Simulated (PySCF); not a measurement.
**Computed vibrations of RaI2**

RaI2 (singlet). PySCF 2.14.0, RKS PBE0, Ra CRENBL with ECP78, I def2-SVP with ECP28; non-relativistic Hamiltonian with scalar-relativistic core potentials where named; density fitting; no spin-orbit coupling. Central differences of gradients.

```xyz
3

Ra    0.0000    0.0000   -0.7143
I     2.9365    0.0000    0.6361
I    -2.9365    0.0000    0.6361
```

Run from Python with OMP_NUM_THREADS=2. Where DIIS fails, smearing, a level shift and second-order steps follow.
It took 30 s on 2 threads of Arm Neoverse N1, on a shared host.

What are the harmonic wavenumbers and infrared intensities?

Modes are labelled in C2v; negative numbers are unstable modes, those under 60 cm⁻¹ near the noise; a finer grid moves soft modes by up to 10 cm⁻¹.
```csv
cm⁻¹,km/mol,symmetry
24,5.5,a1
125,6.6,a1
145,44.4,b2
```

Is this a minimum?

Yes, within the noise of the softest modes. Ideal gas at 298.15 K and 1 bar: S = 365.6 J/(mol K), Cp = 57.6 J/(mol K), H − H(0 K) = 15.8 kJ/mol (rigid rotor, harmonic modes, spin degeneracy alone; the modes under 60 cm⁻¹ make these uncertain).
